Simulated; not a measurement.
Consider the redistribution: `C[O][Bi]([CH3])[O]C(C)(C)C` + `CC(C)(C)[O][AlH2]` → `C[O][Bi]([O]C(C)(C)C)[O]C(C)(C)C` + `[CH3][AlH2]`.

Gas-phase electronic energies from the program, PBE0-D4/def2-TZVP geometries. CBS: MP2 limit from def2 TZ/QZ plus the TZ coupled-cluster correction, frozen cores. This one scheme is used for every species. def2 core potentials past Kr. For Bi outer-core shells are correlated without core-valence functions, which leaves a few kJ/mol of doubt a bond. Each species was taken in one conformer, which may not be the lowest.

```
                           species  HF/CBS(def2) energy (Eh)
      `C[O][Bi]([CH3])[O]C(C)(C)C`                -599.39145
               `CC(C)(C)[O][AlH2]`                -474.82270
`C[O][Bi]([O]C(C)(C)C)[O]C(C)(C)C`                -791.45869
                     `[CH3][AlH2]`                -282.71559
```

(1) Work out ΔE.

Largest T1 diagnostic among the species: 0.014.

Results:

(1) ΔE = (-791.45869) + (-282.71559) − (-599.39145) − (-474.82270) = 0.03987 Eh = +104.7 kJ/mol. CCSD(T)/CBS gives +81.0 kJ/mol.

From r2SCAN to r2SCAN0 (25 % exact exchange), in def2-TZVPP and without D4, ΔE moves by +6.7 kJ/mol. In def2-TZVPP, CCSD(T) changes the Hartree–Fock value by −23.7 kJ/mol (the triples alone add −5.1 kJ/mol) and MP2 changes it by −25.8 kJ/mol. Leaving LDA and LC-ωPBE aside and taking each functional with its dispersion term where it has one, the values, not all of them listed here, spread over 18.0 kJ/mol, from B97M-V to PBE-QIDH. LDA lies −4.3 kJ/mol from PBE without D4.

Wall times of runs on species here (7 to 34 atoms): PBE0-D4/def2-TZVPP single point (4 runs), 1.2 to 21 s each on 2 to 11 threads, plus one NVIDIA H100 GPU for 3 of the runs; CCSD(T)/def2-TZVPP single point (4 runs), 6 s to 10 min each on 2 to 11 threads, plus one NVIDIA H100 GPU for 3 of the runs. The processor wasn't recorded. Some GPUs were shared, and the program was a development build.
